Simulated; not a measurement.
Question: Species: Cm4+. Configuration: [Rn] 5f6. Calculated with a radial shooting solver on a logarithmic mesh with Libxc functionals: scalar-relativistic Kohn-Sham, PBE, spin-polarised, spherical densities, finite nucleus; open shells are filled with parallel spins first (spin-orbit coupling, left out, can overturn this in heavy ions); Fermi nuclear charge, rms radius 5.8153 fm. Some entries of the table are withheld. Estimate them.

orbital,occ.,eigenvalue (Ry),r(max) (bohr)
1s down,1,-9462.444,0.007511
1s up,1,-9462.443,0.007511
2s up,1,-1801.502,0.04519
2s down,1,-1801.500,0.04519
2p up,3,-1474.888,0.03909
2p down,3,-1474.887,0.03909
3s up,1,-463.6033,0.1283
3s down,1,-463.5466,0.1282
3p up,3,-373.8160,0.1321
3p down,3,-373.7562,0.1321
3d up,5,-300.7346,0.1082
3d down,5,-300.6879,0.1082
4s up,1,-123.4977,0.2849
4s down,1,-123.4617,0.2849
4p up,3,-94.19980,0.3065
4p down,3,-94.17015,0.3065
4d up,5,-66.40832,0.3091
4d down,5,-66.37526,0.3092
4f up,7,-37.61281,0.2662
4f down,7,-37.55903,0.2663
5s up,1,-30.53338,0.5857
5s down,1,-30.35415,0.5848
5p up,3,-21.29428,0.6528
5p down,3,-21.06089,0.6513
5d up,5,-12.00185,0.7315
5d down,5,-11.72211,0.7290
6s up,1,-7.06705,1.222
6s down,1,-6.81085,1.227
6p up,3,-4.72616,1.450
6p down,3,-4.53831,1.464
5f up,6,(1),0.9075
5f down,0,(2),0.9056
6d up,0,-2.55905,(3)
6d down,0,-2.46130,(4)
7s up,0,-2.40461,2.686
7s down,0,-2.34685,2.728
7p up,0,-1.80879,(5)

Answer: 
(1) 5f up eigenvalue (Ry): -3.50479
(2) 5f down eigenvalue (Ry): -3.22439
(3) 6d up r(max) (bohr): 1.913
(4) 6d down r(max) (bohr): 1.951
(5) 7p up r(max) (bohr): 3.265

Time and hardware: the run behind this took 0.32 s on one thread (processor not recorded).
